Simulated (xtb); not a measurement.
xtb input (GFN2-xTB):

```bash
xtb mol.xyz --gfn 2 --sp --chrg 0 --uhf 2
```
mol.xyz:
```
4

B      0.11956204     0.20438511     0.05739984
H     -1.03969664    -0.32502172     0.16632257
H     -0.18756538    -0.93286924     0.55573881
H      0.62945182     0.23596541    -1.00906060
```

End of the output:

```
         :::::::::::::::::::::::::::::::::::::::::::::::::::::
         ::                     SUMMARY                     ::
         :::::::::::::::::::::::::::::::::::::::::::::::::::::
         :: total energy              -2.549245195656 Eh    ::
         :: gradient norm              0.061598048620 Eh/a0 ::
         :: HOMO-LUMO gap              9.296361109490 eV    ::
         ::.................................................::
         :: SCC energy                -2.574623460504 Eh    ::
         :: -> isotropic ES            0.022335638486 Eh    ::
         :: -> anisotropic ES          0.002223400477 Eh    ::
         :: -> anisotropic XC          0.002992052340 Eh    ::
         :: -> dispersion             -0.000489538749 Eh    ::
         :: repulsion energy           0.025378264848 Eh    ::
         :: add. restraining           0.000000000000 Eh    ::
         :: total charge               0.000000000000 e     ::
         :::::::::::::::::::::::::::::::::::::::::::::::::::::

           -------------------------------------------------
          |                Property Printout                |
           -------------------------------------------------

    * Orbital Energies and Occupations

         #    Occupation            Energy/Eh            Energy/eV
      -------------------------------------------------------------
         1        2.0000           -0.4969348             -13.5223
         2        2.0000           -0.4129264             -11.2363
         3        1.0000           -0.2988385              -8.1318
         4        1.0000           -0.2489722              -6.7749 (HOMO)
         5                          0.0926628               2.5215 (LUMO)
         6                          0.2515982               6.8463
         7                          0.3663121               9.9679
      -------------------------------------------------------------
                  HL-Gap            0.3416350 Eh            9.2964 eV
             Fermi-level           -0.2170186 Eh           -5.9054 eV

     #   Z          covCN         q      C6AA      α(0)
     1   5 B        2.655     0.027    21.368     7.786
     2   1 H        0.861     0.052     2.316     2.384
     3   1 H        0.861     0.052     2.316     2.384
     4   1 H        0.934    -0.130     6.735     4.058

 Mol. C6AA /au·bohr⁶  :        105.200688
 Mol. C8AA /au·bohr⁸  :       2377.867353
 Mol. α(0) /au        :         16.611370

Wiberg/Mayer (AO) data.
largest (>0.10) Wiberg bond orders for each atom

 ---------------------------------------------------------------------------
Note: The following floating-point exceptions are signalling: IEEE_DENORMAL
normal termination of xtb
     #   Z sym  total        # sym  WBO       # sym  WBO       # sym  WBO
 ---------------------------------------------------------------------------
     1   5 B    2.186 --     4 H    0.981     3 H    0.602     2 H    0.602
     2   1 H    0.959 --     1 B    0.602     3 H    0.356
     3   1 H    0.959 --     1 B    0.602     2 H    0.356
     4   1 H    0.983 --     1 B    0.981
 ---------------------------------------------------------------------------

Topologies differ in total number of bonds
Writing topology from bond orders to xtbtopo.mol

molecular dipole:
                 x           y           z       tot (Debye)
 q only:       -0.268      -0.170       0.321
   full:       -0.520      -0.541       0.294       2.049
molecular quadrupole (traceless):
                xx          xy          yy          xz          yz          zz
 q only:        0.149       0.042       0.352       0.367       0.009      -0.501
  q+dip:        0.194       0.200       0.012      -0.183      -0.368      -0.206
   full:        0.323      -0.138       0.145       0.241      -0.302      -0.467

           -------------------------------------------------
          | TOTAL ENERGY               -2.549245195656 Eh   |
          | GRADIENT NORM               0.061598048620 Eh/α |
          | HOMO-LUMO GAP               9.296361109490 eV   |
           -------------------------------------------------

------------------------------------------------------------------------
------------------------------------------------------------------------
 total:
 SCF:
```
